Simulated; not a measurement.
The chromium ion Cr2+, configuration [Ar] 3d4.

All-electron calculation, Dirac Kohn-Sham, PBEsol, spin-unpolarised, spherical densities, finite nucleus; open shells are shared between the two j in proportion to 2j + 1; Fermi nuclear charge, rms radius 3.6452 fm. Program: a radial shooting solver on a logarithmic mesh with Libxc functionals.

Energy parts (hartree):
part                       energy
total                 -1048.62425
kinetic                1060.84548
electron-nucleus      -2488.63938
Hartree                 426.19285
exchange-correlation    -47.02319

Orbitals (lengths in bohr, moments of r in powers of bohr; r(max) is where P^2 peaks):
| orbital | occ. | eigenvalue (hartree) | <r^2> | <1/r> | <r> | r(max) |
|---|---|---|---|---|---|---|
| 1s1/2 | 2 | -216.6175 | 0.005439 | 23.86 | 0.06360 | 0.04163 |
| 2s1/2 | 2 | -25.26785 | 0.1017 | 5.063 | 0.2932 | 0.2437 |
| 2p1/2 | 2 | -21.58226 | 0.08210 | 5.005 | 0.2581 | 0.1962 |
| 2p3/2 | 4 | -21.26501 | 0.08380 | 4.929 | 0.2609 | 0.1985 |
| 3s1/2 | 2 | -3.48620 | 0.9318 | 1.574 | 0.8985 | 0.7763 |
| 3p1/2 | 2 | -2.46196 | 1.066 | 1.448 | 0.9511 | 0.7919 |
| 3p3/2 | 4 | -2.42395 | 1.085 | 1.432 | 0.9597 | 0.7988 |
| 3d3/2 | 1.6 | -0.84047 | 1.922 | 1.088 | 1.222 | 0.8178 |
| 3d5/2 | 2.4 | -0.83698 | 1.935 | 1.084 | 1.226 | 0.8202 |

The highest occupied level is 3d5/2 at -22.775 eV. The density falls to 0.001 e/bohr^3 at r = 3.13 bohr. The electron density at the nucleus is 1.141e+04 e/bohr^3. For comparison, the ionisation energy in NIST's Atomic Spectra Database is 30.96 eV (measured). In exact Kohn-Sham theory the highest level is minus the ionisation energy, but local and semilocal functionals leave it too shallow, through self-interaction and a potential that decays too fast; potentials with the right tail come closer.

Beside tabulated values, note that spin-unpolarised runs miss the spin-polarisation part of the exchange energy of open shells.

Cost: the run behind this needed 0.11 s (wall time) on one thread of Arm Neoverse N1. The host was shared with other jobs.
